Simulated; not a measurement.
Input (RI-MP2/cc-pVTZ):
A basis named .json is the Basis Set Exchange file of that set.

Input:
```yaml
crystal:
  periodic: [false, false, false]
  atoms:
    - {symbol: Ge, position_ang: [-0.17166498, 0.01610315, 0.25299956]}
    - {symbol: O, position_ang: [-1.13774703, -1.22265243, -0.40045561]}
    - {symbol: F, position_ang: [0.02314146, 1.44216773, -0.86529782]}
    - {symbol: F, position_ang: [1.59855361, -0.41262120, 0.32170436]}
basis:
  gaussian:
    orbitals: cc-pVTZ
    fitting: {mean_field: def2-universal-jkfit, correlation: cc-pVTZ-RIFIT.json}
total_charge: -1
magnetization: {spin_polarized: true, initial_magnetization: 1}
correlation: {method: mp2, electrons: outside_noble_gas}
```

Output:

```
Functional definition: HF
integrals: 0.07 GiB planned
497 factors; integrals over basis functions are off by at most 9.0e-1 eV
409 factors; integrals over basis functions are off by at most 1.3e2 eV
mean field: 0.42 GiB planned
mean field evaluation 1: about -63925.7426 eV, gradient 2.5e1 eV
mean field evaluation 2: about -63926.6399 eV, gradient 2.4e1 eV
mean field evaluation 4: about -63928.7854 eV, gradient 1.5e0 eV
mean field evaluation 8: about -63928.8378 eV, gradient 3.1e-1 eV
mean field evaluation 16: about -63927.7468 eV, gradient 9.3e-2 eV
mean field evaluation 32: about -63928.5885 eV, gradient 1.9e0 eV
mean field -63928.85401117 eV, -2349.3420523769 hartree, gradient 2.1e-6 eV, S^2 0.807916; 9 other end points of the search recorded, 0 dependent functions left out
17 core orbitals not correlated
reference -63928.85401117 eV, -2349.3420523769 hartree; 13, 12 occupied and 103, 104 virtual orbitals, 409 factors
second order -23.18770595 eV of doubles, -0.00000000 eV of singles
Total energy: -63952.04171713 eV, -2350.1941848536 hartree
```
